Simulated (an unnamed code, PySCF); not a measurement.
Ga(Me)3(PH3) (C3H12GaP), SMILES P.[CH3][Ga]([CH3])[CH3] (of its parts, which are bonded in the computed structure), neutral, multiplicity 1. Atoms are numbered in the order given.

```xyz
17

Ga    -0.2807     0.3059     0.3608
C      0.4936     2.0165    -0.3330
H      1.5956     2.0163    -0.3107
H      0.1559     2.8530     0.3035
H      0.1647     2.2382    -1.3614
C      0.5679    -0.5553     1.9562
H      0.2388    -0.0310     2.8704
H      1.6682    -0.4972     1.9273
H      0.2764    -1.6126     2.0659
C     -2.1878    -0.1283    -0.0652
H     -2.8502     0.4482     0.6039
H     -2.4190    -1.1948     0.0897
H     -2.4574     0.1411    -1.0994
P      0.8272    -1.3080    -1.4892
H      0.5316    -1.1211    -2.8669
H      0.5896    -2.7088    -1.4468
H      2.2410    -1.3734    -1.6199
```

Geometry optimised at B3LYP-D3(BJ)/def2-SVP. The isomer is the one that the SMILES or the coordinates give; other isomers of the formula were not compared.

Two levels are set side by side: PBE-D3(BJ)/def2-SVP (unnamed code) and B3LYP-D3(BJ)/def2-SVP (unnamed code). Each level has its own optimised geometry; the coordinates shown are those of the second. Frequencies come from the Hessian of PySCF at each geometry. Differences are taken from unrounded values.

```csv
quantity,B3LYP-D3(BJ)
mean bond length (Å),1.431
bond Ga1–C2 (Å),2.002
bond Ga1–C6 (Å),2.002
bond Ga1–C10 (Å),2.002
bond Ga1–P14 (Å),2.693
bond C2–H3 (Å),1.102
bond C2–H4 (Å),1.104
bond C2–H5 (Å),1.102
bond C6–H7 (Å),1.104
bond C6–H8 (Å),1.102
bond C6–H9 (Å),1.102
bond C10–H11 (Å),1.104
bond C10–H12 (Å),1.102
bond C10–H13 (Å),1.102
bond P14–H15 (Å),1.421
bond P14–H16 (Å),1.421
bond P14–H17 (Å),1.421
highest harmonic wavenumber (cm⁻¹),3112
mean harmonic wavenumber (cm⁻¹),1288
zero-point energy (kcal/mol),82.84
```

Question: What does PBE-D3(BJ) give, and how far is it from B3LYP-D3(BJ)? (The exact figures need the calculation; the answer reports its results.)

Answer: 
```csv
quantity,PBE-D3(BJ),PBE-D3(BJ) minus B3LYP-D3(BJ)
mean bond length (Å),1.433,0.003
bond Ga1–C2 (Å),2.004,0.002
bond Ga1–C6 (Å),2.004,0.002
bond Ga1–C10 (Å),2.004,0.002
bond Ga1–P14 (Å),2.634,-0.059
bond C2–H3 (Å),1.109,0.007
bond C2–H4 (Å),1.111,0.007
bond C2–H5 (Å),1.109,0.007
bond C6–H7 (Å),1.111,0.007
bond C6–H8 (Å),1.109,0.007
bond C6–H9 (Å),1.109,0.007
bond C10–H11 (Å),1.111,0.007
bond C10–H12 (Å),1.109,0.007
bond C10–H13 (Å),1.109,0.007
bond P14–H15 (Å),1.433,0.012
bond P14–H16 (Å),1.433,0.012
bond P14–H17 (Å),1.433,0.012
highest harmonic wavenumber (cm⁻¹),3069,-43
mean harmonic wavenumber (cm⁻¹),1258,-30
zero-point energy (kcal/mol),80.90,-1.94
```
